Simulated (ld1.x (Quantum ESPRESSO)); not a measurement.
## Logarithmic derivatives: oxygen, ultrasoft

```
Element                 : oxygen
Generator               : ld1.x (Quantum ESPRESSO) 7.5
Type                    : ultrasoft
Functional              : PBEsol
Relativity              : scalar-relativistic
Frozen core             : [He]
Valence charge          : 6
Reference configuration : 2s1.75 2p4.25
Partial waves           : 2s (bound): rcut 0.60, rcutus 0.75 bohr; 2s channel at -1.05 Ry: rcut 0.60, rcutus 0.75 bohr; 2p (bound): rcut 0.95, rcutus 1.20 bohr; 2p channel at 0.1 Ry: rcut 0.95, rcutus 1.20 bohr; 3d channel at 0.1 Ry: rcut 0.80, rcutus 1.10 bohr
Local potential         : all-electron potential smoothed inside 0.55 bohr (lloc = -1)
Core correction         : Bessel-smoothed model core inside 0.65 bohr
Augmentation charge     : built from norm-conserving waves at rcut, not smoothed further
```

The phase is arctan(r·u′/u) with u = r·R(r), unwrapped; energies in Ry, scanned from -4 to 5 Ry. A pole is an energy at which the radial function vanishes at the test radius. The pseudo phase is shifted by a multiple of π to meet the all-electron one at the reference energy, and phase errors are pseudo minus all-electron; the curves can meet again beyond the range given. Levels narrower than the energy grid can be missing from the lists of poles.

| channel | radius (bohr) | reference energy (Ry) | poles, all-electron | poles, pseudo | unbroken range about the reference energy with phases within 0.05 rad | phase error 1 Ry above the reference energy (rad) |
| --- | --- | --- | --- | --- | --- | --- |
| s | 1.30 | -1.76 | 1.63 | 1.62 | the whole range | -0.000 |
| p | 1.30 | -0.67 | 2.01 | 2.01 | the whole range | -0.000 |
| d | 1.30 | 0.10 | none | none | below 4.6 | +0.000 |

The ghost test of this file was not conclusive. Its overlap operator is not positive definite in a basis up to 400 Ry (lowest eigenvalue d -11.94), so the file is unfit for use: the generalised eigenproblem breaks down once the basis is large enough, and its test numbers describe a broken file.

Phases in the d channel:

```csv
E (Ry),all-electron,pseudo
-4.00,1.271,1.268
-3.52,1.260,1.259
-3.04,1.248,1.248
-2.56,1.235,1.235
-2.08,1.220,1.220
-1.60,1.204,1.204
-1.12,1.185,1.185
-0.64,1.163,1.163
-0.16,1.139,1.139
0.32,1.109,1.109
0.80,1.075,1.075
1.28,1.033,1.033
1.76,0.982,0.983
2.24,0.917,0.920
2.72,0.835,0.840
3.20,0.728,0.738
3.68,0.586,0.604
4.16,0.397,0.429
4.64,0.154,0.207
```

Time and hardware: the run behind this took 4.1 s on one thread (processor not recorded).
